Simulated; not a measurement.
Reactions of `BS[SiH2][SiH2][SiH3]`.

Computed with an electronic-structure code on PBE0-D4/def2-TZVP structures; ΔE is electronic, products minus reactants. CBS: MP2 limit from def2 TZ/QZ plus the TZ coupled-cluster correction, frozen cores. This one scheme is used for every species. Functionals use def2-TZVPP. For Ge outer-core shells are correlated without core-valence functions, which leaves a few kJ/mol of doubt a bond. Scalar relativity is left out up to krypton. One conformer a species, not always the lowest.

```csv
reaction,CCSD(T)/CBS(def2) (kJ/mol)
`BS[SiH2][SiH2][SiH3]` + `C[SiH2]N` → `N[SiH2][SiH2][SiH3]` + `BS[SiH2]C`,8
`BS[SiH2][SiH2][SiH3]` + `[SiH3][SiH2][SiH3]` → `[SiH3][SiH2][SiH2][SiH2][SiH2][SiH3]` + `BS`,34
`BS[SiH2][SiH2][SiH3]` + H₂S → `[SiH3][SiH2]S` + `BS[SiH3]`,-41
`BS[SiH2][SiH2][SiH3]` + `[SiH3][GeH2][SiH3]` → `[SiH3][SiH2][SiH2][SiH2][GeH2][SiH3]` + `BS`,?
`BS[SiH2][SiH2][SiH3]` + `CBO` → `CBO[SiH2][SiH3]` + `BS[SiH3]`,-58
`BS[SiH2][SiH2][SiH3]` + `BNC` → `BN(C)[SiH2][SiH3]` + `BS[SiH3]`,?
`BS[SiH2][SiH2][SiH3]` + `[CH3][AlH][OH]` → `[CH3][AlH][O][SiH2][SiH3]` + `BS[SiH3]`,-88
```

Question: Fill in the missing values. (Best estimate.)

Answer: the program gave: `BS[SiH2][SiH2][SiH3]` + `[SiH3][GeH2][SiH3]` → `[SiH3][SiH2][SiH2][SiH2][GeH2][SiH3]` + `BS`: +32.7 kJ/mol; `BS[SiH2][SiH2][SiH3]` + `BNC` → `BN(C)[SiH2][SiH3]` + `BS[SiH3]`: -21.1 kJ/mol.

Largest T1 diagnostic: 0.015, for `BS[SiH2][SiH2][SiH3]`.

Wall times of runs on species here (3 to 20 atoms): PBE0-D4/def2-TZVPP single point (18 runs), 0.25 to 6 s each on 2 to 4 threads, plus one NVIDIA H100 GPU for 2 of the runs; PBE0-D4/def2-TZVP vibrational analysis (14 runs), 2.9 s to 5.1 min each on 2 to 4 threads. They ran on various AMD EPYC, Arm Neoverse and Intel Xeon processors (where recorded). Some hosts and some GPUs were shared, so the times are rough. The program was a development build.
